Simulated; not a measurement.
Zr4+, configuration [Kr] (the NIST ground configuration).

Method: scalar-relativistic Kohn-Sham, TASK exchange with Perdew-Wang LDA correlation, spin-unpolarised, spherical densities, finite nucleus; meta-GGA in the generalised Kohn-Sham scheme; Fermi nuclear charge, rms radius 4.2694 fm; computed with a radial shooting solver on a logarithmic mesh with Libxc functionals.

Energy parts (hartree):
part                       energy
total                 -3595.38873
kinetic                3696.18562
electron-nucleus      -8600.90069
Hartree                1421.57719
exchange-correlation   -112.25084

Orbitals (lengths in bohr, moments of r in powers of bohr; r(90%) holds 90 % of the orbital's charge):
\begin{tabular}{lrrr}
orbital & occ. & eigenvalue (hartree) & r(90%) \\ \hline
1s & 2 & -658.2142 & 0.0665 \\
2s & 2 & -93.14183 & 0.252 \\
2p & 6 & -83.19607 & 0.231 \\
3s & 2 & -16.80412 & 0.679 \\
3p & 6 & -13.53453 & 0.700 \\
3d & 10 & -8.14658 & 0.726 \\
4s & 2 & -3.60500 & 1.74 \\
4p & 6 & -2.72683 & 1.92 \\
\end{tabular}

The highest occupied level is 4p at -74.201 eV. The electron density at the nucleus is 7.615e+04 e/bohr^3 (large components only). Summed over all electrons, <r^2> = 19.59 bohr^2, which gives a Langevin (diamagnetic) susceptibility term of -15.5 x 10^-6 cm^3/mol. For comparison, the ionisation energy in NIST's Atomic Spectra Database is 80.35 eV (semi-empirical). In exact Kohn-Sham theory the highest level is minus the ionisation energy, but local and semilocal functionals leave it too shallow, through self-interaction and a potential that decays too fast; potentials with the right tail come closer.

Run time: the run behind this took 0.11 s (wall time) on one thread (processor not recorded).
